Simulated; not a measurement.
Task: Coulomb parameter of the 4f shell of the terbium ion Tb2+ in the model configuration [Xe] 4f8 6s1, as a second difference U = [E(n + 0.5) + E(n - 0.5) - 2 E(n)] / (0.5)^2 with all orbitals relaxed. "Bare": the charge of the atom changes with n. "Screened": the 6s shell takes up the change at fixed total charge, which measures U(4f,4f) + U(6s,6s) - 2 U(4f,6s). All-electron calculation, scalar-relativistic Kohn-Sham, PBEsol, spin-unpolarised, spherical densities, point nucleus. Program: a radial shooting solver on a logarithmic mesh with Libxc functionals. Estimate both.

Result: U(bare) = 17.773 eV, U(screened by 6s) = 7.353 eV, against the Slater integral F0(4f,4f) = 30.542 eV with frozen orbitals.

Time and hardware: 5 timed runs behind this took 0.2 to 0.21 s of wall time each (median 0.2 s), on one thread (processor not recorded).
